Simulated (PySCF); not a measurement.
C4H7BO. Atoms are numbered in the order given.

```xyz
13

C      0.0022     2.2678     0.0000
B     -0.0321     0.7059     0.0000
C     -1.2507    -0.3120     0.0000
C     -0.5107    -1.6183     0.0000
C      0.8032    -1.3731     0.0000
O      1.1322    -0.0338     0.0000
H     -0.5307     2.6660    -0.8797
H      1.0258     2.6684     0.0000
H     -0.5307     2.6660     0.8797
H     -1.9095    -0.1843    -0.8787
H     -1.9095    -0.1843     0.8787
H     -0.9539    -2.6148     0.0000
H      1.6480    -2.0630     0.0000
```

The structure is a stationary point at PBE0-D3(BJ)/def2-SVP. This is a generated structure with no PubChem entry under its InChIKey; it may be hypothetical. The values are those of a single conformer.

These are M06-2X/def2-TZVP (PySCF) values and carry that method's errors.

Atomic charges (e):

```csv
atom,Löwdin,meta-Löwdin,Mulliken
C1,-0.26,-0.46,-0.46
B2,-0.62,0.38,0.28
C3,-0.19,-0.35,-0.39
C4,-0.18,-0.18,-0.20
C5,-0.20,0.07,0.03
O6,0.39,-0.36,-0.29
H7,0.15,0.13,0.15
H8,0.15,0.12,0.15
H9,0.15,0.13,0.15
H10,0.17,0.13,0.15
H11,0.17,0.13,0.15
H12,0.14,0.13,0.14
H13,0.13,0.13,0.14
```

Computed Mayer and Wiberg (Löwdin basis) orders of the bonds:
| bond | Mayer | Wiberg |
|---|---|---|
| C1–B2 | 1.04 | 1.32 |
| B2–C3 | 1.04 | 1.15 |
| C3–C4 | 1.00 | 1.19 |
| C4–C5 | 1.88 | 2.01 |
| B2–O6 | 1.22 | 1.72 |
| C5–O6 | 0.97 | 1.42 |
| C1–H7 | 0.95 | 0.85 |
| C1–H8 | 0.96 | 0.87 |
| C1–H9 | 0.95 | 0.85 |
| C3–H10 | 0.94 | 0.80 |
| C3–H11 | 0.94 | 0.80 |
| C4–H12 | 0.95 | 0.85 |
| C5–H13 | 0.97 | 0.87 |
